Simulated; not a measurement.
Coupled-cluster run, CH8O2Si2, SMILES `C[SiH](O)[SiH2]O`.

```yaml
crystal:
  periodic: [false, false, false]
  atoms:
    - {symbol: C, position_ang: [0.559741, -1.286402, -1.625587]}
    - {symbol: Si, position_ang: [0.836288, -0.094580, -0.223197]}
    - {symbol: O, position_ang: [1.009314, 1.430775, -0.843517]}
    - {symbol: Si, position_ang: [-0.969196, 0.089774, 1.275683]}
    - {symbol: O, position_ang: [-0.958310, 1.733794, 1.550906]}
    - {symbol: H, position_ang: [0.492287, -2.311614, -1.251530]}
    - {symbol: H, position_ang: [-0.360216, -1.054204, -2.165923]}
    - {symbol: H, position_ang: [1.393735, -1.239267, -2.330601]}
    - {symbol: H, position_ang: [2.067374, -0.503734, 0.517305]}
    - {symbol: H, position_ang: [0.647860, 2.129109, -0.291011]}
    - {symbol: H, position_ang: [-0.814364, -0.664149, 2.555157]}
    - {symbol: H, position_ang: [-2.281635, -0.331007, 0.697351]}
    - {symbol: H, position_ang: [-1.622889, 2.101506, 2.134973]}
basis:
  gaussian: {orbitals: def2-TZVPP}
correlation: {method: ccsd_t}
```

```sh
$ dft run in.yaml --threads 2 --pin off --events-out ev --progress --plain --max-ram 20480MiB --backend cuda --devices 0, --max-vram 18GiB
```

Log, shortened:

```
Functional definition: HF
1685 factors; integrals over basis functions are off by at most 1.0e-3 eV
mean field evaluation 1: about -20955.6076 eV, gradient 5.3e1 eV
mean field evaluation 2: about -20955.9059 eV, gradient 5.3e1 eV
mean field evaluation 4: about -20961.6087 eV, gradient 4.4e0 eV
mean field evaluation 8: about -20961.6970 eV, gradient 2.6e-1 eV
mean field evaluation 16: about -20961.6974 eV, gradient 1.4e-6 eV
mean field -20961.69738896 eV, -770.3281706953 hartree, gradient 1.4e-6 eV, S^2 0.000000; 0 other end points of the search recorded, 0 dependent functions left out
13 core orbitals not correlated: weight in the atoms' cores, before any rotation towards them, 1.000 or more for the frozen orbitals, at most 0.000 for the correlated occupied ones
reference -20961.69738896 eV, -770.3281706953 hartree; 16, 16 occupied and 260, 260 virtual orbitals, 1685 factors
second order -24.70226019 eV of doubles, -0.00000000 eV of singles
cycle   1  -25.31315816 eV  change   -6.1e-1 eV  update   1.1e-1
cycle   2  -25.91886763 eV  change   -6.1e-1 eV  update   3.1e-2
cycle   3  -26.05035742 eV  change   -1.3e-1 eV  update   1.6e-2
cycle   4  -26.03816487 eV  change    1.2e-2 eV  update   3.4e-3
cycle   5  -26.03685023 eV  change    1.3e-3 eV  update   1.5e-3
cycle   6  -26.03744553 eV  change   -6.0e-4 eV  update   4.5e-4
cycle   7  -26.03721811 eV  change    2.3e-4 eV  update   1.8e-4
cycle   8  -26.03715087 eV  change    6.7e-5 eV  update   5.2e-5
cycle   9  -26.03716584 eV  change   -1.5e-5 eV  update   2.1e-5
perturbative correction -0.92471913 eV, -0.0339828011 hartree
Total energy: -20988.65927392 eV, -771.3190016923 hartree
```

Run time 6 s (2 threads of an AMD EPYC 7R13 on a shared host and a share of an NVIDIA H100 80 GB); peak host memory 0.84 GiB.

MP2 recovers 91.6 % of the CCSD(T) correlation energy and the triples give 3.4 %; T1 = 0.0116.
